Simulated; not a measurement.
Reaction (cleavage of the Zn–Si bond): `[SiH3][Zn][Cl]` + HBr → `[Cl][Zn][Br]` + SiH₄

Calculated with an electronic-structure code (gas phase, PBE0-D4/def2-TZVP geometries, no zero-point term in ΔE). CBS: MP2 limit from def2 TZ/QZ plus the TZ coupled-cluster correction, frozen cores. This one scheme is used for every species. DFT in def2-TZVPP. B3LYP here is the variant with VWN-RPA as its local correlation; programs differ in this. For Br outer-core shells are correlated without core-valence functions, which leaves a few kJ/mol of doubt a bond. Scalar relativity is left out up to krypton.

`[SiH3][Zn][Cl]`:

```xyz
6

Si   -0.067   -0.865    0.104
Zn    0.114    1.461   -0.176
Cl    0.277    3.556   -0.428
H     1.070   -1.386    0.909
H    -1.333   -1.210    0.806
H    -0.062   -1.556   -1.214
```

HBr:

Cartesian coordinates in Å:
```
Br -0.112 -0.635 -0.298
H 0.112 0.635 0.298
```

`[Cl][Zn][Br]`:

Cartesian coordinates in Å:
```
Cl 1.166 -0.849 1.569
Zn 0.024 -0.018 0.033
Br -1.191 0.867 -1.602
```

SiH₄:

Z-matrix (Å, degrees):
```
Si
H 1 1.485
H 1 1.485 2 109.5
H 1 1.485 2 109.5 3 -120.0
H 1 1.485 2 109.5 3 120.0
```

(1) Is it downhill or uphill in electronic energy at CCSD(T)/CBS, and by how much? (Estimate.)

(2) What do these levels give: CAM-B3LYP-D4, ωB97M-V, B2PLYP, revPBE, B3LYP, CAM-B3LYP, HF/def2-TZVPP, SCS-MP2/def2-TZVPP, CCSD/def2-TZVPP, CCSD(T)/def2-TZVPP, HF/def2-QZVPP, SCS-MP2/def2-QZVPP? (Estimate.)

Largest T1 diagnostic among the species: 0.014.

## Answers

(1) Computed: Downhill: ΔE = -110.9 kJ/mol.

(2) Computed: CAM-B3LYP-D4 -103.9, ωB97M-V -102.6, B2PLYP -105.7, revPBE -85.6, B3LYP -100.1, CAM-B3LYP -104.4, HF/def2-TZVPP -142.0, SCS-MP2/def2-TZVPP -112.8, CCSD/def2-TZVPP -109.2, CCSD(T)/def2-TZVPP -105.2, HF/def2-QZVPP -145.0, SCS-MP2/def2-QZVPP -116.5 kJ/mol.

In def2-TZVPP, CCSD(T) changes the Hartree–Fock value by +36.8 kJ/mol (the triples alone add +4.0 kJ/mol) and MP2 by +32.8 kJ/mol. Leaving LDA and LC-ωPBE aside and taking each functional with its dispersion term where it has one, the values, not all of them listed here, spread over 31.5 kJ/mol, from BHLYP-D4 to PBE-D4. LDA lies +4.8 kJ/mol from PBE without D4.

Wall-clock times of runs on species here (2 to 6 atoms): PBE-D4/def2-TZVPP single point (4 runs), 0.55 to 2.3 s each; PBE0-D4/def2-TZVPP single point (4 runs), 0.45 to 3.3 s each; CAM-B3LYP-D4/def2-TZVPP single point (4 runs), 0.53 to 3.8 s each; B97M-V/def2-TZVPP single point (4 runs), 1.4 to 9 s each; PBE0-D4/def2-TZVP relaxation (4 runs), 2 to 12 s each; PBE0-D4/def2-TZVP vibrational analysis (4 runs), 3.5 to 77 s each. They ran on 2 to 4 threads of AMD EPYC 7R13 or Arm Neoverse V2 (where recorded). Some hosts were shared with other jobs. The program was a development build.
